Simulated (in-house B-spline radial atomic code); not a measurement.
Spin-orbit splittings of orbital energies (j = l + 1/2 less j = l - 1/2) and ratios of mean radii (lower j over upper j) along the 77-electron series, configuration [Xe] 4f14 5d9. Computed with an all-electron radial atomic-structure program (B-spline basis): Dirac-Hartree-Fock, average of the configuration, finite nuclei.

| ion | Z | splitting of 4p (eV) | radius ratio of 4p | splitting of 5p (eV) | radius ratio of 5p | splitting of 5d (eV) | radius ratio of 5d |
| --- | --- | --- | --- | --- | --- | --- | --- |
| Pt+ | 78 | 93.076 | 0.92887 | 15.536 | 0.91799 | 1.5028 | 0.95658 |
| Au2+ | 79 | ? | ? | ? | ? | ? | ? |
| Hg3+ | 80 | ? | ? | ? | ? | ? | ? |
| Tl4+ | 81 | 114.74 | 0.92355 | 21.14 | 0.91922 | 2.5514 | 0.9694 |
| Pb5+ | 82 | 122.88 | 0.92171 | 23.392 | 0.91933 | 2.9744 | 0.9709 |
| Bi6+ | 83 | 131.5 | 0.91985 | 25.84 | 0.91924 | 3.4319 | 0.97193 |
| Po7+ | 84 | 140.65 | 0.91795 | 28.489 | 0.91898 | 3.9243 | 0.97266 |
| At8+ | 85 | 150.35 | 0.91602 | 31.348 | 0.91856 | 4.4529 | 0.97317 |

**Question.** Fill in the row of Au2+.

**Answer.** splitting of 4p (eV): 99.866; radius ratio of 4p: 0.92712; splitting of 5p (eV): 17.21; radius ratio of 5p: 0.91848; splitting of 5d (eV): 1.8106; radius ratio of 5d: 0.96349.

**Question.** Fill in the row of Hg3+.

**Answer.** splitting of 4p (eV): 107.08; radius ratio of 4p: 0.92535; splitting of 5p (eV): 19.08; radius ratio of 5p: 0.91893; splitting of 5d (eV): 2.1628; radius ratio of 5d: 0.96715.

**Question.** With what power of Z does the column «splitting of 5d (eV)» change over this range?

**Answer.** A fit of the logarithm of its size against log Z from Z = 78 to 85 has slope 12.63. An unscreened hydrogenic electron would give 4 at low Z; screening and relativity both raise the apparent power.

Run times: 8 timed runs behind this took 1.3 to 2.8 s of wall time each (median 1.6 s), on one thread (processor not recorded).
